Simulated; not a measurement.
## Telling isomers of C3H2B apart by their spectra

These gas-phase data were calculated for one isomer of C3H2B at PBE-D3(BJ)/def2-SVP (harmonic, unscaled wavenumbers; equilibrium rotational constants with average atomic masses):

* rotational constants: 4.223 GHz
* all wavenumbers above 1500 cm⁻¹: 3399, 2781, 2029, 1709
* dipole moment: 0.25 D (PBE0/def2-TZVPD)

Candidates:

(1) `[CH]=BC#C`, a doublet
(2) `B=C=C=[CH]`, a doublet

**Question.** Assign the data to one candidate and say why.

**Answer.** Candidate (2). The band at 2781 cm⁻¹ lies where the B–H stretch is expected; (1) has no mode between 2350 and 2900 cm⁻¹.

The same quantities for all candidates:

```
     rotational constants (GHz)  wavenumbers above 1500 cm⁻¹  dipole (D)  E above the lowest, PBE-D3(BJ)/def2-SVP (kcal/mol)
(1)                       3.832       3392, 3326, 2082, 1704        1.08                                                 5.6
(2)                       4.223       3399, 2781, 2029, 1709        0.25                                                 0.0
```

Harmonic stretches to hydrogen usually lie a few per cent above observed fundamentals. Each candidate is one conformer. Open shells are spin-unrestricted. Programs: an electronic-structure code.

Cost: 6 timed runs behind this (inputs of 6 atoms) needed 3.9 to 89 s of wall time each (median 18 s), on one thread of AMD EPYC 9R45 (Zen 5). Launch command: `dft run input.yaml --threads 1 --pin off --max-ram 2610MiB --events-out events.jsonl --progress --plain --runs-dir runs`. The hosts were shared, and the program was a development build.
